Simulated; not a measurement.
Es, configuration [Xe] 4f14 5d10 5f11 6s1 6p6 7s2 6d1 (not the ground configuration). Calculated with a radial shooting solver on a logarithmic mesh with Libxc functionals: scalar-relativistic Kohn-Sham, PBE, spin-polarised, spherical densities, finite nucleus; open shells are filled with parallel spins first (spin-orbit coupling, left out, can overturn this in heavy ions); Fermi nuclear charge, rms radius 5.85 fm (estimated from 0.836 A^(1/3) + 0.57 fm).

Local quantities along the radius. ELF = 1/(1 + alpha^2) is the electron localisation function; alpha = (tau - tau_W)/tau_unif compares the Pauli kinetic energy density with that of the uniform gas (summed over spins); r v_xc is r times the local exchange-correlation potential of spin up (hartree bohr). tau is taken from the large components.

r (bohr)	ELF	alpha	r v_xc
0.0008216	1.000	0.01792	-0.1690
0.001131	1.000	0.02142	-0.1939
0.001571	0.999	0.02694	-0.2276
0.002163	0.999	0.03578	-0.2690
0.002979	0.997	0.05132	-0.3177
0.004102	0.993	0.08135	-0.3712
0.005649	0.979	0.1461	-0.4243
0.007842	0.914	0.3070	-0.4707
0.0108	0.677	0.6900	-0.5025
0.01487	0.376	1.290	-0.5253
0.02048	0.387	1.260	-0.5935
0.02821	0.649	0.7362	-0.7499
0.03916	0.740	0.5923	-0.8733
0.05392	0.495	1.010	-0.8945
0.07426	0.377	1.285	-0.9497
0.1023	0.670	0.7025	-1.193
0.1408	0.562	0.8819	-1.224
0.1955	0.350	1.363	-1.210
0.2692	0.701	0.6536	-1.512
0.3708	0.508	0.9845	-1.381
0.5106	0.364	1.321	-1.272
0.7031	0.645	0.7422	-1.465
0.9683	0.446	1.113	-1.371
1.344	0.451	1.103	-1.289
1.851	0.408	1.205	-1.109
2.549	0.199	2.006	-0.8774
3.511	0.323	1.448	-0.8051
4.835	0.497	1.006	-0.6690
6.711	0.146	2.415	-0.4771
9.242	0.004	14.93	-0.3126
12.73	0.000	163.5	-0.1300

On this mesh the ELF has minima near r = 0.017, 0.063, 0.20, 0.44, 1.1, 2.5 bohr, which separate the shells, and maxima near 0.039 (0.74), 0.12 (0.69), 0.27 (0.70), 0.70 (0.64), 1.6 (0.47), 4.8 (0.50).

Self-consistent cycle (total energy in hartree, residual of the potential): 1: -33790.42753, 1e+01; 2: -33794.04186, 7e+00; 3: -33792.98974, 2e+00; 4: -33792.44782, 3e-01; 5: -33792.45554, 9e-02; 6: -33792.46457, 8e-03; 7: -33792.46567, 5e-04; 8: -33792.46569, 7e-04; 9: -33792.46569, 1e-04; 10: -33792.46570, 2e-05; 11: -33792.46570, 3e-06; 12: -33792.46570, 1e-07; 13: -33792.46570, 2e-07; 14: -33792.46570, 6e-09.

Timing: the calculation behind this took 0.37 s (wall time) on one thread of Arm Neoverse V2. The host was shared with other jobs.
